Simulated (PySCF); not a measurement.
# How the electrostatic solvation energy scales with the dielectric constant

System: C3H7AlF2 (SMILES C[CH](C)[Al]([F])[F]), singlet, geometry from GFN2-xTB (such geometries of metal compounds can be far from the true shape). Level: PySCF with HF/6-31G. Sums are taken with unrounded values, so a last digit can differ.

IEF-PCM at a fixed geometry gives E(solvent) - E(gas) = -13.12 kcal/mol in dimethylsulfoxide (ε = 46.826). Other solvents: methanol (ε = 32.613), 2-propanol (ε = 19.264), dichloromethane (ε = 8.93), toluene (ε = 2.3741).

Question: Estimate the other solvents by scaling with f(ε) = (ε - 1)/(2ε + 1) (Onsager, for a dipole).

Answer: f = 0.4842 for dimethylsulfoxide; each estimate is -13.12 × f(ε)/0.4842.
| solvent | f(ε) | estimate (kcal/mol) | IEF-PCM run (kcal/mol) |
|---|---|---|---|
| methanol | 0.4774 | -12.94 | -12.93 |
| 2-propanol | 0.4621 | -12.52 | -12.49 |
| dichloromethane | 0.4205 | -11.40 | -11.30 |
| toluene | 0.2390 | -6.48 | -6.30 |
The scaling leaves out higher multipoles, the cavity's shape and the solute's polarisation. Cavity and dispersion terms are in neither column.
